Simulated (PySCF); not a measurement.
Ga(H)2(Cl)(MeCN) (C2H5ClGaN), SMILES N#CC.[GaH2][Cl] (of its parts, which are bonded in the computed structure), neutral, multiplicity 1. Atoms are numbered in the order given.

```xyz
10

Ga     0.7234     0.9434     0.0000
H      1.4150     1.1033     1.4074
H      1.4150     1.1033    -1.4074
Cl    -1.4337     1.4489     0.0000
C     -0.4187    -3.6625     0.0000
C      0.0543    -2.2919     0.0000
N      0.4198    -1.1855     0.0000
H     -1.5270    -3.6733     0.0000
H     -0.0540    -4.1924    -0.9021
H     -0.0540    -4.1924     0.9021
```
Charge 0, spin multiplicity 1.

Geometry: PBE-D3(BJ)/def2-SVP. The structure was generated by enumeration; whether it is a known compound was not checked.

Level of theory: PySCF with PBE-D3(BJ)/def2-SVP.

Frequencies are harmonic and unscaled.

Task: Give all harmonic wavenumbers and intensities. (The exact figures need the calculation; the answer reports its results.)

Result: 
| mode | ν (cm⁻¹) | IR (km/mol) | moving atoms (share of kinetic energy) |
|---|---|---|---|
| 1 | 15 | 0.0 | H 98 % |
| 2 | 34 | 4.5 | Cl 43 %, C 28 %, H 12 %, N 10 % |
| 3 | 74 | 2.0 | N 53 %, C 22 %, H 21 % |
| 4 | 161 | 3.3 | N 48 %, C 20 %, Cl 17 %, Ga 9 % |
| 5 | 201 | 21.8 | Ga 39 %, C 37 %, N 19 % |
| 6 | 365 | 2.1 | C 53 %, H 35 %, N 12 % |
| 7 | 375 | 45.4 | Cl 67 %, Ga 33 % |
| 8 | 387 | 0.9 | C 51 %, N 30 %, H 19 % |
| 9 | 475 | 46.2 | H 77 %, N 13 % |
| 10 | 501 | 1.9 | H 91 % |
| 11 | 655 | 188.6 | H 97 % |
| 12 | 715 | 146.9 | H 98 % |
| 13 | 962 | 1.0 | C 52 %, N 29 %, H 19 % |
| 14 | 991 | 6.1 | H 65 %, C 34 % |
| 15 | 995 | 7.0 | H 65 %, C 34 % |
| 16 | 1328 | 3.3 | H 76 %, C 24 % |
| 17 | 1379 | 15.2 | H 97 % |
| 18 | 1380 | 15.1 | H 97 % |
| 19 | 1919 | 244.0 | H 98 % |
| 20 | 1919 | 93.0 | H 100 % |
| 21 | 2346 | 41.3 | C 61 %, N 38 % |
| 22 | 2987 | 1.0 | H 97 % |
| 23 | 3088 | 4.5 | H 90 %, C 10 % |
| 24 | 3089 | 3.4 | H 90 %, C 10 % |
